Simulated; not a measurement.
Reactions of `CNB(C)N`.

Program: an electronic-structure code. Geometries: PBE0-D4/def2-TZVP. ΔE: electronic, gas phase. CBS: MP2 limit from def2 TZ/QZ plus the TZ coupled-cluster correction, frozen cores. This one scheme is used for every species. Triplets are unrestricted, without spin–orbit coupling. Each species was taken in one conformer, which may not be the lowest.

Task: Order these by ΔE at CCSD(T)/CBS, lowest first. (An estimate is asked.)
A. `CNB(C)N` + H₂ → `CNBN` + CH₄
B. `CNB(C)N` + PH₃ → `CB(N)P` + CH₃NH₂
C. `CNB(C)N` → `BNCCN`
D. `CNB(C)N` + HCl → `CNB(C)Cl` + NH₃
E. `CNB(C)N` → `CNBN` + `[CH2]` (triplet)
F. `CNB(C)N` → `CBN` + `C=N`
G. `CNB(C)N` + CH₄ → `CNB(C)C` + NH₃
H. `CNB(C)N` + SiH₄ → `CNB(C)[SiH3]` + NH₃

Result: A (-0.30 eV), D (-0.16 eV), B (+0.80 eV), G (+0.90 eV), H (+1.00 eV), C (+1.89 eV), F (+2.18 eV), E (+4.92 eV).

Largest T1 diagnostic: 0.013, for PH₃.

Wall times of runs on species here: PBE0-D4/def2-TZVP vibrational analysis (15 runs), 0.15 s to 4.3 min each. They ran on 2 to 4 threads of various AMD EPYC and Arm Neoverse processors (where recorded). Some shared hosts; development build.
